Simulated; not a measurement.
`BNCO` + `BF` → `OCBF` + `BN`  (formal exchange of groups at a C–N bond)

Calculated with an electronic-structure code (gas phase, PBE0-D4/def2-TZVP geometries, no zero-point term in ΔE). CCSD(T)/CBS is the MP2 limit (def2-TZVPP, def2-QZVPP) plus CCSD(T) − MP2 in def2-TZVPP, frozen cores. This one scheme is used for every species. DFT in def2-TZVPP. B3LYP here is the variant with VWN-RPA as its local correlation; programs differ in this. One conformer a species, not always the lowest.

Q: Is it downhill or uphill in electronic energy at CCSD(T)/CBS, and by how much? (Best estimate.)

A: Computed: Downhill: ΔE = -41.0 kJ/mol.

Q: What do these levels give: PBE-D4, r2SCAN-D4, PBE0-D4, B3LYP-D4, ωB97M-V, r2SCAN, PBE0, MP2/def2-TZVPP, HF/def2-QZVPP, MP2/def2-QZVPP, HF/CBS(def2), MP2/CBS(def2)? (Best estimate.)

A: Computed: PBE-D4 -45.9, r2SCAN-D4 -47.3, PBE0-D4 -44.9, B3LYP-D4 -42.1, ωB97M-V -44.5, r2SCAN -47.7, PBE0 -46.2, MP2/def2-TZVPP -36.9, HF/def2-QZVPP -35.2, MP2/def2-QZVPP -39.1, HF/CBS(def2) -35.2, MP2/CBS(def2) -40.6 kJ/mol.

Largest T1 diagnostic among the species: 0.013.

Wall times of runs on species here (4 to 10 atoms): PBE0-D4/def2-TZVPP single point (4 runs), 0.3 to 2.9 s each; MP2/def2-QZVPP single point, 21 s. They ran on 2 threads of AMD EPYC 7R13 or Arm Neoverse V1 (where recorded). Some hosts were shared with other jobs. The program was a development build.
